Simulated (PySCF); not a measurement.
**What settings do to a single point of Ce(OCH3)3**

The sound run of Ce(OCH3)3 (singlet in the valence; each metal's 4f electrons, 1 of them, lie in its core potential, out of spins and levels) uses PySCF 2.14.0, RKS PBE, Ce lcecp-1-SVP with ECP47, O def2-SVP, C def2-SVP, H def2-SVP; non-relativistic Hamiltonian with scalar-relativistic core potentials where named; density fitting; no spin-orbit coupling, grid (50, 194), threshold 1e-8 Eh and 55 cycles, at the relaxed geometry:

```xyz
16

Ce    0.0000    0.0000    1.1655
O     2.0670    0.0185    0.5340
C     3.3043    0.0059   -0.1018
H     3.3652    0.7614   -0.9226
H     4.1372    0.2375    0.6069
H     3.5371   -0.9882   -0.5568
O    -1.0495    1.7808    0.5340
C    -1.6573    2.8587   -0.1018
H    -2.3420    2.5337   -0.9226
H    -2.2743    3.4642    0.6069
H    -0.9127    3.5573   -0.5568
O    -1.0175   -1.7993    0.5340
C    -1.6470   -2.8646   -0.1018
H    -1.0232   -3.2950   -0.9226
H    -1.8629   -3.7017    0.6069
H    -2.6243   -2.5691   -0.5568
```

There Ce1 has a Mulliken charge of 1.07 e and the dipole about the centre of mass is 2.69 D. Each run below changes one thing and starts from free metal ions and neutral atoms unless it says otherwise; with 55 cycles, smearing, a level shift and second-order steps follow where DIIS fails, and their cycles count. Energy shifts count from the sound run. On f atoms grids over 110 angular points are at least (60, 302).

| change | outcome | cycles | energy shift (eV) | largest force component (eV/Å) | charge on Ce1 (e) | dipole about the centre of mass (D) |
| --- | --- | --- | --- | --- | --- | --- |
| start from a density of up to 30 smeared cycles (not counted) | converged | 8 | 0.0000 | 0.02 | 1.07 | 2.70 |
| threshold 0.001 | converged | 6 | 0.0001 | 0.02 | 1.07 | 2.68 |

Q: How does the run with this change end: grid (40, 110)?

A: outcome converged, cycles 10, energy shift (eV) -0.0026, largest force component (eV/Å) 0.15, charge on Ce1 (e) 1.07, dipole about the centre of mass (D) 2.69.

Forces carry noise of the integration grid, about 0.01 to 0.03 eV/Å.

No frequency check is given that shows the relaxed geometry to be a minimum, and it was reached by following one of several unstable modes of a saddle point. An lcecp potential fixes the number of 4f electrons, so in runs with it no electron can move into or out of that shell.

Cost: 5 timed runs behind this (inputs of 16 atoms) took 8 s to 4.3 min of wall time each (median 10 s), on 4 threads of Intel Xeon Platinum 8375C (Ice Lake). The hosts were shared with other jobs, which can slow a run.
